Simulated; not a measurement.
Values are calculated unless marked as measured or tabulated.
These are the eigenvalues of the occupied orbitals of an atom or ion with whole-number occupations (eV). Level of theory: Dirac Kohn-Sham, PBE, spin-unpolarised, spherical densities, point nucleus (a radial shooting solver on a logarithmic mesh with Libxc functionals).

orbital  eigenvalue
1s1/2     -157813.5
2s1/2     -30982.32
2p1/2     -29958.82
2p3/2     -22748.29
3s1/2     -8133.507
3p1/2     -7674.757
3p3/2     -5960.400
3d3/2     -5283.506
3d5/2     -4966.136
4s1/2     -2236.565
4p1/2     -2023.986
4p3/2     -1550.450
4d3/2     -1228.930
4d5/2     -1147.285
4f5/2     -723.7339
4f7/2     -700.5370
5s1/2     -551.0770
5p1/2     -461.7795
5p3/2     -334.9537
5d3/2     -207.8285
5d5/2     -189.3797
6s1/2     -105.4277
6p1/2      -77.6940
6p3/2      -56.6796
5f5/2      -47.0900
5f7/2      -44.0893
7s1/2      -28.0043

Which element is it, and in what charge state? The configuration may be excited. Open shells, if any, fill j = l - 1/2 first.

Answer. Z = 104, rutherfordium, charge +3: Rf3+ in [Rn] 5f14 7s1. The list shows which subshells hold electrons but not how many an open one holds; the 1s level, -5799.5 hartree, gives Z - s = 107.7 by -(Z - s)^2/2, which with screening and relativity narrows Z to a few neighbours, and the depths of the outer levels then fix element, charge and occupations together.

Time and hardware: the calculation behind this took 0.25 s of wall time on one thread (processor not recorded).
